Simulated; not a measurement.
The gradient vanishes at this geometry of Ga2H2, here in pieces GaH + GaH (point group C2v).

```xyz
4

Ga    -0.7908     0.0000    -1.5900
Ga    -0.7908     0.0000     1.5900
H      0.7908     0.0000    -2.1859
H      0.7908     0.0000     2.1859
```
Charge 0, spin multiplicity 1.

Minimum or saddle, according to PBE/def2-TZVP, restricted?

Saddle of order 2, 325i, 267i cm⁻¹. Vibrational wavenumbers (cm⁻¹): 325i, 267i, 67, 281, 1527, 1558. The lowest imaginary mode moves mainly H4, H3. Stepping along it and relaxing lowers the energy by 68.6 kJ/mol: the atoms rearrange to a network that is a trans-bent chain H–Ga–Ga–H, SMILES [GaH][GaH], and the point group is then C2h (minimum). Another start of this set ends 59.1 kJ/mol lower than the final point (three-dimensional, 5 bonds (2 Ga with 3 neighbours, 2 H with 2 neighbours); C2v).
